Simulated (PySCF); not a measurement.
Intended: C3H7, charge +1, singlet, at a GFN2-xTB geometry (a state made from the parent by changing its charge), PySCF with LC-WPBE/6-31G*, TDA.

PySCF was given this input:
```python
from pyscf import gto, scf, dft, tdscf

mol = gto.Mole()
mol.atom = '''
    C     1.246363    0.222519    0.194424
    C     0.033402   -0.280458   -0.355323
    C    -1.275499    0.022128    0.115529
    H     1.912610   -0.616089    0.449339
    H     1.118966    0.890118    1.043523
    H     1.840594    0.702677   -0.598337
    H     0.113522   -0.953190   -1.207634
    H    -1.815623   -0.912341    0.332705
    H    -1.887639    0.406425   -0.714972
    H    -1.308018    0.697266    0.967597
'''
mol.basis = '6-31g*'
mol.charge = 1
mol.spin = 0
mol.verbose = 4
mol.build()

mf = dft.RKS(mol)
mf.xc = 'lc_wpbe'
mf.kernel()
td = mf.TDA()
td.nstates = 5
td.max_cycle = 1
td.kernel()
td.analyze()
```

The log (banner, timings and long lists left out):

```
wfnsym = None
conv_tol = 1e-05
eigh lindep = 1e-12
eigh level_shift = 0
eigh max_cycle = 1

TD-SCF states [0, 1, 2, 3, 4] not converged.
Excitation energies (eV)
[ 5.76188476  6.4405711   7.66722407  7.98294562 10.2793609 ]

** Singlet excitation energies and oscillator strengths **
Excited State   1:      5.76188 eV    215.18 nm  f=0.0067
      12 -> 13       -0.70711
Excited State   2:      6.44057 eV    192.50 nm  f=0.0000
      11 -> 13        0.70109
Excited State   3:      7.66722 eV    161.71 nm  f=0.0000
       9 -> 13       -0.70109
Excited State   4:      7.98295 eV    155.31 nm  f=0.8261
      10 -> 13       -0.70711
Excited State   5:     10.27936 eV    120.61 nm  f=0.0496
       8 -> 13        0.70711

** Transition electric dipole moments (AU) **
state          X           Y           Z        Dip. S.      Osc.
  1        -0.0093      0.1704     -0.1354      0.0475      0.0067
  2        -0.0000     -0.0000     -0.0000      0.0000      0.0000
  3        -0.0000     -0.0000     -0.0000      0.0000      0.0000
  4        -2.0478     -0.1627     -0.0641      4.2239      0.8261
  5         0.0326     -0.2741     -0.3473      0.1968      0.0496

** Transition velocity dipole moments (imaginary part, AU) **
state          X           Y           Z        Dip. S.      Osc.
  1        -0.0016      0.0294     -0.0233      0.0014      0.0044
  2        -0.0000     -0.0000     -0.0000      0.0000      0.0000
  3        -0.0000     -0.0000     -0.0000      0.0000      0.0000
  4        -0.4542     -0.0361     -0.0142      0.2078      0.4722
  5         0.0085     -0.0717     -0.0909      0.0135      0.0238

** Transition magnetic dipole moments (imaginary part, AU) **
state          X           Y           Z
  1        -0.9882     -0.0785     -0.0309
  2        -0.0862      0.7236      0.9167
  3        -0.0757      0.6356      0.8052
  4         0.0096     -0.1759      0.1398
  5         0.0000     -0.0000     -0.0000
```

Task: Why isn't this the intended calculation, and what should change?

Result: td.max_cycle is too small. The run doesn't converge: `TD-SCF states [0, 1, 2, 3, 4] not converged.`. Mend: leave the default.
```diff
 td.nstates = 5
-td.max_cycle = 1
 td.kernel()
```
The mended run converges all five states, at 5.60, 6.21, 7.52, 7.53 and 9.28 eV. The ground-state SCF energy, -118.12140 Eh, is the same in both runs.
